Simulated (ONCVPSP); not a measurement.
# molybdenum (Mo): ONCV pseudisation with LDA (Perdew-Wang 92), scalar-relativistic reference atom.

* Element: Mo
* Generator: ONCVPSP 4.0.1
* Type: optimised norm-conserving Vanderbilt (ONCV)
* Functional: LDA (Perdew-Wang 92)
* Relativity: scalar-relativistic
* Frozen core: [Ar] 3d10
* Valence charge: 14
* Reference configuration: 4s2 4p6 4d5 5s0.5 5p0.5
* Partial waves: 4s+5s: rc 1.60 bohr, ncon 4, nbas 9, qcut 8.6 1/bohr, 2 projectors; 4p+5p: rc 2.20 bohr, ncon 4, nbas 8, qcut 7 1/bohr, 2 projectors; 4d: rc 2.65 bohr, ncon 3, nbas 7, qcut 6.1 1/bohr, 2 projectors, debl 1.7 Ha
* Local potential: polynomial inside 1.00 bohr (lpopt 5, dvloc0 1 Ha)
* Core correction: polynomial model core, fcfact 0.65

All-electron outer shells of the reference configuration (LDA (PZ), scalar-relativistic, ld1.x):

| shell | level (eV) | outermost node (bohr) | outermost maximum (bohr) |
| --- | --- | --- | --- |
| 3p | -379.59 | 0.17 | 0.38 |
| 3d | -222.00 | – | 0.32 |
| 4s | -65.12 | 0.51 | 0.99 |
| 4p | -39.29 | 0.52 | 1.06 |
| 5s | -4.81 | 1.34 | 2.89 |
| 4d | -4.59 | 0.53 | 1.38 |
| 5p | -1.57 | 1.54 | 4.00 |

(1) Estimate the cutoffs (Ha) at which the residual kinetic energy of the hardest occupied pseudo-wave falls to 1 and 0.1 mHa per electron.

(2) Does the potential have ghost states?

(3) Which valence shell sets the plane-wave cutoff?

Answers

(1) 24 Ha and 29 Ha.

(2) No bound ghost flagged; GHOST(+) flagged for s at 146.5 eV.

(3) 4s: 24 Ha for 1 mHa per electron, against 21 Ha for 5s.

Its largest configuration-test error is +7.1 meV (4s2 4p6 4d4 5s0 5p0). 1 of 4 tests not solved or not reliable.

The ONCVPSP run behind this took 4.2 s on one thread (processor not recorded).
